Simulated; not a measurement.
Correlation energies from several functionals, in hartree. Species: Cs4+ [Kr] 4d10 5s2 5p3; Mn+ [Ar] 3d5 4s1; Be [He] 2s2; Ga2+ [Ar] 3d10 4s1; Rh34+ [Ne] 3s1. Method: non-relativistic Kohn-Sham, PBE, spin-polarised, spherical densities, point nucleus; computed with a radial shooting solver on a logarithmic mesh with Libxc functionals. Every spin shell is full or empty, so the densities are truly spherical. Functionals are evaluated on that one density, not self-consistently.

PW92: Cs4+ -5.0575; Mn+ -1.9974; Be -0.22437; Ga2+ -2.6621; Rh34+ -1.3339
VWN5: Cs4+ -5.0799; Mn+ -2.0075; Be -0.22511; Ga2+ -2.6750; Rh34+ -1.3384
Wigner: Cs4+ -2.6850; Mn+ -1.1265; Be -0.18369; Ga2+ -1.5311; Rh34+ -0.57371
Chachiyo: Cs4+ -4.9929; Mn+ -1.9588; Be -0.21918; Ga2+ -2.6224; Rh34+ -1.3237
P86: Cs4+ -3.1892; Mn+ -1.1490; Be -0.093238; Ga2+ -1.5902; Rh34+ -0.73665
PW91: Cs4+ -3.0426; Mn+ -1.1079; Be -0.094175; Ga2+ -1.5256; Rh34+ -0.56013
AM05: Cs4+ -4.7222; Mn+ -1.8327; Be -0.19651; Ga2+ -2.4555; Rh34+ -1.2087
OP (B88): Cs4+ -2.5666; Mn+ -0.99918; Be -0.099795; Ga2+ -1.3727; Rh34+ -0.52809
TPSS: Cs4+ -2.8096; Mn+ -1.0152; Be -0.086894; Ga2+ -1.4050; Rh34+ -0.46042
revTPSS: Cs4+ -2.8399; Mn+ -1.0333; Be -0.092460; Ga2+ -1.4253; Rh34+ -0.46625
r2SCAN: Cs4+ -2.8241; Mn+ -1.0268; Be -0.083600; Ga2+ -1.4211; Rh34+ -0.46996
B95: Cs4+ -3.4713; Mn+ -1.1975; Be -0.092817; Ga2+ -1.6882; Rh34+ -0.71888

Time and hardware: 5 timed runs behind this took 0.14 to 0.33 s of wall time each (median 0.25 s), on one thread (processor not recorded).
